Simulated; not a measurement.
`BCCCCl` + `C[SiH2]N[SiH3]` → `BN([SiH3])[SiH2]C` + `CCCCl`  (ligand exchange at a B–C bond)

Computed with an electronic-structure code on PBE0-D4/def2-TZVP structures; ΔE is electronic, products minus reactants. CCSD(T)/CBS adds triple-zeta CCSD(T) − MP2 to the extrapolated MP2 energy (def2 sets, frozen cores). Functionals use def2-TZVPP. B3LYP here is the variant with VWN-RPA as its local correlation; programs differ in this. Each species was taken in one conformer, which may not be the lowest.

`BCCCCl`:

Z-matrix (Å, degrees):
```
C
C 1 1.520
B 1 1.546 2 118.4
H 1 1.097 2 111.6 3 -132.9
H 1 1.110 2 108.8 3 113.8
C 2 1.511 1 114.3 3 -170.6
H 2 1.094 1 110.1 3 -47.2
H 2 1.097 1 109.7 3 69.5
H 3 1.200 1 121.2 2 18.3
H 3 1.198 1 120.2 2 -165.5
Cl 6 1.790 2 111.9 1 63.9
H 6 1.091 2 111.7 1 -54.9
H 6 1.089 2 111.7 1 -177.2
```

`C[SiH2]N[SiH3]`:

```xyz
13

C    -0.374    0.990   -1.917
Si   -0.818    0.625   -0.143
N    -0.132   -0.857    0.427
Si    1.049   -1.085    1.662
H    -0.831    1.929   -2.243
H     0.709    1.075   -2.039
H    -0.729    0.198   -2.582
H    -2.304    0.580   -0.030
H    -0.300    1.694    0.752
H    -0.519   -1.704    0.034
H     1.802    0.185    1.820
H     1.982   -2.180    1.276
H     0.465   -1.450    2.984
```

`BN([SiH3])[SiH2]C`:

Cartesian coordinates in Å:
```
B 0.839 1.498 -0.733
N 0.229 0.231 -0.693
Si 0.776 -1.099 -1.690
Si -1.120 -0.001 0.414
C -0.548 -0.002 2.184
H 0.413 2.376 -0.028
H 1.772 1.705 -1.456
H -0.276 -1.479 -2.668
H 2.009 -0.690 -2.401
H 1.051 -2.282 -0.831
H -2.127 1.065 0.185
H -1.725 -1.317 0.064
H 0.182 -0.797 2.355
H -0.082 0.953 2.437
H -1.391 -0.160 2.861
```

`CCCCl`:

```xyz
11

C     0.131    1.196   -0.490
C    -0.576    0.082    0.258
C     0.260   -1.164    0.439
Cl    0.647   -1.951   -1.121
H     0.402    0.879   -1.498
H    -0.508    2.077   -0.573
H     1.048    1.495    0.025
H    -1.508   -0.186   -0.248
H    -0.854    0.424    1.263
H    -0.260   -1.913    1.034
H     1.217   -0.939    0.912
```

```csv
level,ΔE (kJ/mol),difference from CCSD(T)/CBS
PBE-D4,-128.6,0.9
r2SCAN-D4,-128.1,1.4
PBE0-D4,-127.2,2.3
B3LYP-D4,-131.1,-1.6
ωB97X-V,-126.1,3.4
ωB97M-V,-128.2,1.3
B2PLYP,-129.1,0.4
PBE,-125.1,4.4
r2SCAN,-127.3,2.2
PBE0,-124.2,5.3
B3LYP,-125.4,4.1
HF/def2-TZVPP,-121.7,7.8
MP2/def2-TZVPP,-133.5,-4.0
SCS-MP2/def2-TZVPP,-132.0,-2.5
CCSD/def2-TZVPP,-129.3,0.2
CCSD(T)/def2-TZVPP,-132.0,-2.5
HF/def2-QZVPP,-121.7,7.8
MP2/def2-QZVPP,-132.1,-2.6
SCS-MP2/def2-QZVPP,-130.5,-1.0
HF/CBS(def2),-121.7,7.8
MP2/CBS(def2),-131.0,-1.5
CCSD/CBS(def2),-126.9,2.6
CCSD(T)/CBS,-129.5,0
```

Largest T1 diagnostic among the species: 0.012.

The D4 term adds −5.8 kJ/mol with B3LYP and −3.1 kJ/mol with PBE0; it sums over pairs of atoms, weighted by their polarisabilities, and B3LYP, whose exchange is more repulsive, gets the larger term. In def2-TZVPP, CCSD(T) changes the Hartree–Fock value by −10.3 kJ/mol (the triples alone add −2.7 kJ/mol) and MP2 changes it by −11.8 kJ/mol.

CCSD(T)/CBS has its own doubt, a few kJ/mol and more with outer-core shells, so smaller differences from it don't rank the levels.

Wall times of runs on species here (11 to 15 atoms): PBE-D4/def2-TZVPP single point (4 runs), 1.8 to 3.8 s each on 2 to 4 threads, plus one NVIDIA H100 GPU for one of the runs; B3LYP-D4/def2-TZVPP single point (4 runs), 3.3 to 7 s each on 2 to 4 threads, plus one NVIDIA H100 GPU for one of the runs; B97M-V/def2-TZVPP single point (3 runs), 3.6 to 14 s each on 2 to 4 threads, plus one NVIDIA H100 GPU for one of the runs; wB97M-V/def2-TZVPP single point (4 runs), 4 to 17 s each on 2 to 4 threads, plus one NVIDIA H100 GPU for one of the runs; PBE0-D4/def2-TZVP relaxation (4 runs), 17 to 33 s each on 2 to 4 threads, plus one NVIDIA H100 GPU for one of the runs; CCSD(T)/def2-TZVPP single point (4 runs), 5.5 s to 7.6 min each on 2 to 4 threads, plus one NVIDIA H100 GPU for one of the runs. They ran on various AMD EPYC, Arm Neoverse and Intel Xeon processors. The hosts and some GPUs were shared, and the program was a development build.
